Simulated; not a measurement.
All-electron atom: Og in [Rn] 5f14 6d10 7s2 7p6 (a chosen configuration; the ground configuration is not known). Method: scalar-relativistic Kohn-Sham, SCAN, spin-polarised, spherical densities, finite nucleus; meta-GGA in the generalised Kohn-Sham scheme; Fermi nuclear charge, rms radius 6.14 fm (estimated from 0.836 A^(1/3) + 0.57 fm); computed with a radial shooting solver on a logarithmic mesh with Libxc functionals.

Local quantities along the radius. ELF = 1/(1 + alpha^2) is the electron localisation function; alpha = (tau - tau_W)/tau_unif compares the Pauli kinetic energy density with that of the uniform gas (summed over spins); r v_xc is r times the local exchange-correlation potential of spin up (hartree bohr, multiplicative part alone); -r V(r) is the screened charge that the Kohn-Sham potential of spin up presents (atomic units); s = |grad rho|/(2 (3 pi^2)^(1/3) rho^(4/3)) is the reduced gradient. tau is taken from the large components.

r (bohr)     ELF    alpha    r v_xc  -r V(r)       s
0.0006835  1.000  0.01196   -0.2185    117.4   1.122
0.0009338  1.000  0.01606   -0.2547    117.1  0.9920
0.001286   0.999  0.02276   -0.2993    116.8  0.8920
0.001757   0.999  0.03386   -0.3495    116.3  0.8253
0.002419   0.997  0.05494   -0.4073    115.6  0.7876
0.003305   0.991  0.09675   -0.4692    114.8  0.7802
0.004516   0.965   0.1902   -0.5422    113.7  0.7986
0.006219   0.848   0.4227   -0.6720    112.3  0.8249
0.008496   0.546   0.9124  -0.04627    109.8  0.7844
0.0117     0.334    1.411   -0.6323    107.8  0.5669
0.01598    0.450    1.105   -0.5360    104.6  0.3268
0.02184    0.702   0.6519   -0.9692    101.1  0.3039
0.03007    0.743   0.5885    -1.128    96.27  0.4178
0.04108    0.484    1.032   -0.8840    90.24  0.4788
0.05657    0.377    1.286    -1.048    83.31  0.2519
0.07729    0.659   0.7196    -1.542    75.71  0.2278
0.1056     0.584   0.8445   -0.9040    66.15  0.3994
0.1454     0.359    1.336    -1.431    56.87  0.2349
0.1986     0.676   0.6920    -1.946    47.36  0.2316
0.2736     0.498    1.005    -1.415    37.21  0.4960
0.3737     0.383    1.270    -1.438    28.54  0.2206
0.5106     0.648   0.7368    -1.921    20.92  0.3184
0.7031     0.444    1.119    -1.526    13.95  0.4598
0.9606     0.528   0.9457    -1.376    9.017  0.4340
1.323      0.511   0.9784    -1.264    5.471  0.5820
1.807      0.449    1.109    -1.108    3.181  0.6469
2.469      0.630   0.7657    -1.281    2.084  0.7504
3.4        0.634   0.7600   -0.8602    1.060   1.266
4.645      0.315    1.476   -0.3397   0.3683   2.654
6.397      0.028    5.918   -0.2018   0.2035   7.481
8.739      0.000    47.89  -0.08002  0.08006   28.50

On this mesh the ELF has minima near r = 0.012, 0.048, 0.15, 0.32, 0.70, 1.8 bohr, which separate the shells, and maxima near 0.026 (0.76), 0.091 (0.69), 0.23 (0.68), 0.51 (0.65), 1.1 (0.56), 2.9 (0.67).

Cost: the run behind this took 0.51 s of wall time on one thread of Arm Neoverse N1. The host was shared, so the time is rough.
